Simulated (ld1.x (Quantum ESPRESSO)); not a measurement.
## Scattering properties, TM potential for Nd (Z = 60)

ld1.x (Quantum ESPRESSO) 7.5 input, shortened:

```
&input
   title='Nd', zed=60., rel=1, dft='PBESOL', iswitch=3,
   config='[Xe] 4f4 5d0 6s1.5 6p0.5'
 /
 &inputp
   pseudotype=2, tm=.true., lloc=2,
   nlcc=.true., rcore=0.95
 /
4
6S  1  0   1.50   0.00  2.80  2.80  0.0
5P  2  1   6.00   0.00  2.30  2.30  0.0
4F  4  3   4.00   0.00  1.00  1.00  0.0
5D  3  2   0.00   0.00  2.55  2.55  0.0
 &test
   configts(1)='4f4 5p6 5d0 6s1.5 6p0.5'
 /
```

Occupied shells without a wave of their own: 6p. They enter only through the test configuration that unscreens the potential, and ld1.x also counts them in the model core charge.

The phase is arctan(r·u′/u) with u = r·R(r), unwrapped; energies in Ry, scanned from -4 to 5 Ry. A pole is an energy at which the radial function vanishes at the test radius. The pseudo phase is shifted by a multiple of π to meet the all-electron one at the reference energy, and phase errors are pseudo minus all-electron; the curves can meet again beyond the range given. Levels narrower than the energy grid can be missing from the lists of poles.

| channel | radius (bohr) | reference energy (Ry) | poles, all-electron | poles, pseudo | unbroken range about the reference energy with phases within 0.05 rad | phase error 1 Ry above the reference energy (rad) |
| --- | --- | --- | --- | --- | --- | --- |
| s | 3.04 | -0.28 | -2.96, 2.58 | -1.25, 2.21 | -1.0 to 2.4 | +0.014 |
| p | 3.04 | -1.67 | -1.48, 3.81 | -1.48, 2.72 | below 0.1 | -0.009 |
| d | 3.04 | -0.18 | 0.64 | 0.63 | below 2.4 | -0.002 |
| f | 3.04 | -0.18 | -0.12, 3.26 | -0.12, 3.71 | below 0.9 | +0.034 |

Note: ghost state, extra bound levels that the all-electron valence spectrum of the same l lacks: s at -17.5 eV. A true bound ghost makes a file unfit for plane-wave use. ld1.x takes every shell without a wave as core, so the model core holds the 6p electrons as well and exchange and correlation see them twice. This cancels in the reference configuration, but the file is broken for other ones, and its errors say nothing about a proper core correction.

Phases in the p channel:

| E (Ry) | all-electron | pseudo |
| --- | --- | --- |
| -4.00 | 1.384 | 1.383 |
| -3.52 | 1.365 | 1.364 |
| -3.04 | 1.336 | 1.336 |
| -2.56 | 1.284 | 1.282 |
| -2.08 | 1.097 | 1.093 |
| -1.60 | -1.437 | -1.437 |
| -1.12 | -1.717 | -1.721 |
| -0.64 | -1.811 | -1.821 |
| -0.16 | -1.911 | -1.939 |
| 0.32 | -2.089 | -2.192 |
| 0.80 | -2.576 | -3.117 |
| 1.28 | -3.738 | -4.216 |
| 1.76 | -4.314 | -4.516 |
| 2.24 | -4.509 | -4.638 |
| 2.72 | -4.603 | -4.713 |
| 3.20 | -4.661 | -4.774 |
| 3.68 | -4.703 | -4.840 |
| 4.16 | -4.738 | -4.938 |
| 4.64 | -4.771 | -5.163 |

The calculation behind this took 2.3 s of wall time on one thread (processor not recorded).
